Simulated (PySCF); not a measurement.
Predicted microwave data (PBE0/pcSseg-1 in PySCF (dipole) on a GFN2-xTB geometry, gas phase) for one isomer of C8H13FO:

| Item | Value |
| --- | --- |
| Rotational constants | A = 1509, B = 998.9, C = 666.9 MHz |
| Dipole components | \|μa\| = 0.58 D, \|μb\| = 3.35 D, \|μc\| = 0.06 D |
| Inertial defect | -83.15 u·Å² |
| κ | -0.21 |

Question: Which candidate fits, each taken in the one conformer that was computed?
A. `[CH3:1][CH2:2]/[CH:3]=[C:4](\[C:5](=[O:6])[F:7])[CH:8]([CH3:9])[CH3:10]` with C1–C2–C3–C4 178°, C3–C4–C5–O6 0°, C3–C4–C8–C9 25°
B. `[CH3:1][CH2:2][C@@H:3]1[CH2:4][C@@H:5]([C:6](=[O:7])[F:8])[C@H:9]1[CH3:10]` with C1–C2–C3–C4 -70°, C4–C5–C6–O7 7°, C2–C3–C4–C5 -131°, C3–C4–C5–C6 -103°, C4–C5–C9–C10 -132°, C2–C3–C9–C5 132°
C. `[CH3:1]/[C:2](=[CH:3]\[C:4]([CH3:5])([CH3:6])[CH3:7])[C:8](=[O:9])[F:10]` with C1–C2–C8–O9 -3°

Answer: A. It is CC/C=C(\C(=O)F)C(C)C, an asymmetric top, point group C1. The candidates at the same level (rigid rotor, commonest isotopes):

```json
{"SMILES": "CC[C@@H]1C[C@@H](C(=O)F)[C@H]1C", "A (MHz)": "2615", "B (MHz)": "766.8", "C (MHz)": "678.2", "μa (D)": "2.68", "μb (D)": "1.21", "μc (D)": "1.60", "Δ (u·Å²)": "-107.11", "point group": "C1", "rotor": "near-prolate asymmetric top"}
{"SMILES": "CC/C=C(\\C(=O)F)C(C)C", "A (MHz)": "1509", "B (MHz)": "998.9", "C (MHz)": "666.9", "μa (D)": "0.58", "μb (D)": "3.35", "μc (D)": "0.06", "Δ (u·Å²)": "-83.15", "point group": "C1", "rotor": "asymmetric top"}
{"SMILES": "C/C(=C\\C(C)(C)C)C(=O)F", "A (MHz)": "2265", "B (MHz)": "769.2", "C (MHz)": "659.7", "μa (D)": "4.25", "μb (D)": "0.71", "μc (D)": "0.01", "Δ (u·Å²)": "-114.06", "point group": "C1", "rotor": "asymmetric top"}
```

`C/C(=C\C(C)(C)C)C(=O)F` has A 50 % too high; `CC[C@@H]1C[C@@H](C(=O)F)[C@H]1C` has A 73 % too high. No structure here is proved a minimum.

Run times: 3 timed runs behind this (PBE0/pcSseg-1 NMR shielding; inputs of 23 atoms) took 97 s to 3.3 min of wall time each, on one thread (processor not recorded).
